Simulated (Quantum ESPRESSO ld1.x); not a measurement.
Input file for ld1.x (Quantum ESPRESSO 7.5):

```
 &input
    atom='Pu',
    iswitch=1,
    rel=2,
    dft='SLA-VWN',
    config='[Kr] 4d10 4f5 5s0 5p0',
    rel_dist='average',
    verbosity='high',
    lsmall=.true.,
    prefix='ld1',
    max_out_wfc=37,
    file_charge='ld1.rho',
 /
```

Output (excerpt):

```
     Program LD1 v.7.5 starts

     --------------------------- All-electron run ----------------------------

     dirac relativistic calculation

     atomic number is 94.00
     dft =SLA-VWN   lsd =0 sic =0 latt =0  beta=0.20 tr2=1.0E-14
     Exchange-correlation= SLA-VWN
                           (   1   2   0   0   0   0   0)
     mesh =2145 r(mesh) = 100.35413 a.u. xmin = -8.00 dx = 0.00800
     1 Ry =  13.60569312 eV, c = 137.03599908

     n l j   nl                  e(Ry)          e(Ha)          e(eV)
     Spin orbit split results
     1 0 0.5 1S 1( 2.00)   -9101.417128383   -4550.708564192-123831.0884331
     2 0 0.5 2S 1( 2.00)   -1821.467402758    -910.733701379 -24782.3265155
     2 1 0.5 2P 1( 2.00)   -1762.275296805    -881.137648403 -23976.9768866
     2 1 1.5 2P 1( 4.00)   -1448.996627706    -724.498313853 -19714.6034528
     3 0 0.5 3S 1( 2.00)    -560.000832490    -280.000416245  -7619.1994755
     3 1 0.5 3P 1( 2.00)    -533.369096673    -266.684548337  -7256.8562506
     3 1 1.5 3P 1( 4.00)    -460.021914398    -230.010957199  -6258.9169972
     4 0 0.5 4S 1( 2.00)    -230.915554151    -115.457777076  -3141.7661671
     4 1 0.5 4P 1( 2.00)    -218.910032964    -109.455016482  -2978.4227301
     4 1 1.5 4P 1( 4.00)    -197.100242427     -98.550121214  -2681.6854129
     3 2 1.5 3D 1( 4.00)    -418.606595457    -209.303297729  -5695.4328770
     3 2 2.5 3D 1( 6.00)    -403.874692670    -201.937346335  -5494.9951286
     4 2 1.5 4D 1( 4.00)    -178.393152870     -89.196576435  -2427.1624932
     4 2 2.5 4D 1( 6.00)    -174.150984138     -87.075492069  -2369.4448472
     4 3 2.5 4F 1( 2.14)    -150.804878203     -75.402439101  -2051.8048943
     4 3 3.5 4F 1( 2.86)    -149.547469315     -74.773734658  -2034.6969748
     5 0 0.5 5S 1( 0.00)    -123.605819063     -61.802909532  -1681.7428424
     5 1 0.5 5P 1( 0.00)    -118.031526495     -59.015763248  -1605.9007283
     5 1 1.5 5P 1( 0.00)    -109.571736307     -54.785868153  -1490.7994191
     Averaged results
     1 0     1S 1( 2.00)   -9101.417128383   -4550.708564192-123831.0884331
     2 0     2S 1( 2.00)   -1821.467402758    -910.733701379 -24782.3265155
     2 1     2P 1( 6.00)   -1553.422850739    -776.711425370 -21135.3945974
     3 0     3S 1( 2.00)    -560.000832490    -280.000416245  -7619.1994755
     3 1     3P 1( 6.00)    -484.470975157    -242.235487578  -6591.5634150
     4 0     4S 1( 2.00)    -230.915554151    -115.457777076  -3141.7661671
     4 1     4P 1( 6.00)    -204.370172606    -102.185086303  -2780.5978520
     3 2     3D 1(10.00)    -409.767453785    -204.883726892  -5575.1702280
     4 2     4D 1(10.00)    -175.847851631     -87.923925815  -2392.5319056
     4 3     4F 1( 5.00)    -150.086358838     -75.043179419  -2042.0289403
     5 0     5S 1( 0.00)    -123.605819063     -61.802909532  -1681.7428424
     5 1     5P 1( 0.00)    -112.391666369     -56.195833185  -1529.1665222

     final scf error:  7.1E-15 reached in  42 iterations

     Etot =  -57105.041156 Ry,  -28552.520578 Ha, -776953.665742 eV

     Ekin =   71428.755077 Ry,   35714.377538 Ha,  971837.721734 eV
     Encl = -141603.213775 Ry,  -70801.606888 Ha,-1926609.871856 eV
     Eh   =   13886.178544 Ry,    6943.089272 Ha,  188931.083923 eV
     Exc  =    -816.761002 Ry,    -408.380501 Ha,  -11112.599543 eV
```

Run on one thread of a shared host, so times are rough (Intel(R) Xeon(R) Processor @ 2.60GHz): 0.86 s of CPU time, 0.91 s wall, 42 iterations on 2145 mesh points.
